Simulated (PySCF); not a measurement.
B3LYP has the VWN-RPA correlation part, as in Gaussian. Delta-SCF ions had no search for a lower state. Excitations are Tamm–Dancoff values on a coarser integration grid. The basis has no diffuse functions, so Rydberg states are missing or too high.

**FH9O4 (charge 0, multiplicity 1)**

These are PySCF 2.14.0 with B3LYP-D3(BJ)/def2-TZVP values and carry that method's errors.

* **HOMO**: -8.93 eV
* **dipole moment**: 1.28 D
* **LUMO**: 0.08 eV
* **HOMO–LUMO gap**: 9.01 eV
* **S1 excitation (TDA)**: 7.95 eV
* **S1 oscillator strength**: 0.037
* **brightest of the four lowest singlets (TDA)**: 8.07 eV
* **T1 excitation (TDA)**: 7.44 eV
* **S1–T1 gap (TDA)**: 0.51 eV
* **vertical ionisation energy (Delta-SCF)**: 11.20 eV
* **total energy**: -406.4185 Ha
* **cost**: about 13 core-minutes (a rough figure)

```xyz
14

F     -0.7931    -0.1562    -1.5100
H     -0.2661    -0.7861    -0.9020
O      0.3282    -1.5359     0.1212
H      1.0217    -0.9564     0.5270
H     -0.4188    -1.5792     0.7443
O      2.0333     0.3673     0.9480
H      2.9771     0.3209     0.7675
H      1.6700     1.0750     0.3684
O     -2.3140    -0.9093     0.8018
H     -2.2270    -0.5154    -0.0796
H     -3.1167    -1.4395     0.7819
O      0.7539     2.0095    -0.8252
H      0.1400     1.3605    -1.2195
H      0.2114     2.7448    -0.5238
```
